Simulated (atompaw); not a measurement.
## Pseudopotential generation for Ar (Z = 18): PAW (atompaw), PBE, scalar-relativistic.

- Element: argon
- Generator: atompaw 4.2.0.5
- Type: PAW
- Functional: PBE
- Relativity: scalar-relativistic
- Frozen core: [Ne]
- Valence charge: 8
- Reference configuration: 3s2 3p4 (charge +2)
- Partial waves: 3s (bound): rc 1.35 bohr; 3s channel at -2.75 Ry: rc 1.35 bohr; 3p (bound): rc 1.45 bohr; 3p channel at -0.7 Ry: rc 1.45 bohr; 3d channel at 0.25 Ry: rc 1.45 bohr
- Local potential: ultrasoft scheme with l = 3 at -0.5 Ry, radius 1.20 bohr
- Core correction: smooth core density matched at 0.90 bohr
- Augmentation charge: sinc compensation charge, radius 1.10 bohr; PAW radius 1.45 bohr; waves and projectors: custom rrkj gramschmidtortho

(1) Estimate the cutoffs (Ry, on a coarse ladder) from which the occupation-weighted sum of valence levels, in a spherical-Bessel basis at the reference potential, stays within 10 and 1 mRy of its value at 400 Ry.

(2) What does a ghost test show?

(3) Is the overlap operator S = 1 + Σ q|β⟩⟨β| positive definite (Bessel basis up to 400 Ry)?

(4) Which valence shell sets the plane-wave cutoff?

## Answers

(1) 30 Ry and 45 Ry.

(2) No extra level below or beside the all-electron valence levels (s, p, d, f tested).

(3) Yes: its lowest eigenvalue is 0.41 (s channel).

(4) 3p: its level needs 35 Ry to come within 1 mRy, against 18 Ry for 3s.

The atompaw run behind this needed 0.58 s of wall time on one thread (processor not recorded).
